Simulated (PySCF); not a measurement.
# NQR parameters of `[O+]#[C-]->[Mo](<-[C-]#[O+])(<-[C-]#[O+])(<-[C-]#[O+])(<-[C-]#[O+])<-[C-]#[O+]`, C6MoO6

Cartesian coordinates in Å; atom numbers follow the order of the lines, from 1:
```xyz
13

Mo    0.004   -0.004    0.002
C    -0.018   -0.015    2.054
O    -0.033   -0.021    3.196
C     0.021    0.009   -2.051
O     0.029    0.018   -3.192
C     2.056   -0.001    0.021
O     3.198    0.000    0.031
C    -2.049   -0.009   -0.019
O    -3.190   -0.013   -0.033
C     0.000    2.049    0.013
O    -0.003    3.190    0.020
C     0.006   -2.057   -0.008
O     0.008   -3.198   -0.012
```

[PySCF 2.14 with density-fitted X2C routines: field gradients with picture change; PBE0/pcJ-2 (dyall-v3z on Mo), 2c X2C, spin–orbit coupling included (SNSO), gas phase, finite nuclei, PBE0-D3(BJ)/def2-SVP geometry]

Quadrupole moments (barn): 17O -0.02558.

**Question.** Give Vzz, the asymmetry η and eQq/h.

**Answer.** 
| nucleus | atoms | Vzz (au) | η | eQq/h (MHz) |
| --- | --- | --- | --- | --- |
| 17O | O3/O5/O7/O9/O11/O13 | -0.338 | 0.00 | 2.03 |

Time and hardware: the PBE0/pcJ-2 Mo:dyall-v3z NMR shielding run behind this (13 atoms in its input) took 31 min (wall time) on 4 threads of Intel Xeon Platinum 8488C, with a peak memory of 8 GiB. The host was shared with other jobs, which can slow a run.
